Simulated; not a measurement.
Reactions of `[SiH3]OBC=S`.

Program: an electronic-structure code. Geometries: PBE0-D4/def2-TZVP. ΔE: electronic, gas phase. CCSD(T)/CBS is the MP2 limit (def2-TZVPP, def2-QZVPP) plus CCSD(T) − MP2 in def2-TZVPP, frozen cores. This one scheme is used for every species. Functionals use def2-TZVPP. B3LYP here is the variant with VWN-RPA as its local correlation; programs differ in this. Elements past krypton have def2 core potentials. For In outer-core shells are correlated without core-valence functions, which leaves a few kJ/mol of doubt a bond. Each species was taken in one conformer, which may not be the lowest.

| reaction | B3LYP-D4 (kJ/mol) |
| --- | --- |
| `[SiH3]OBC=S` → `SB1OC[SiH2]1` | 51 |
| `[SiH3]OBC=S` + `[OH][AlH2]` → `[AlH2][O]C=S` + `BO[SiH3]` | 30 |
| `[SiH3]OBC=S` + HCl → `[SiH3]OBCl` + `C=S` | -84 |
| `[SiH3]OBC=S` + `[NH2][In]([OH])[SH]` → `[NH2][In]([SH])[O][SiH3]` + `OBC=S` | -23 |
| `[SiH3]OBC=S` + CH₃OH → `COBO[SiH3]` + `C=S` | -133 |
| `[SiH3]OBC=S` + H₂S → `S=CBS` + `O[SiH3]` | 44 |

Problem. Give the CCSD(T)/CBS values in the same order. (Estimate.)

Solution. The calculation gave: 49, 46, -83, -25, -130, 42 kJ/mol.

Largest T1 diagnostic: 0.018, for `[AlH2][O]C=S`.

Wall-clock times of runs on species here (2 to 12 atoms): PBE0-D4/def2-TZVPP single point (16 runs), 0.2 to 15 s each; PBE0-D4/def2-TZVP vibrational analysis (13 runs), 1.5 s to 3.2 min each. They ran on 2 to 4 threads of various AMD EPYC, Arm Neoverse and Intel Xeon processors (where recorded). Some hosts were shared, and the program was a development build.
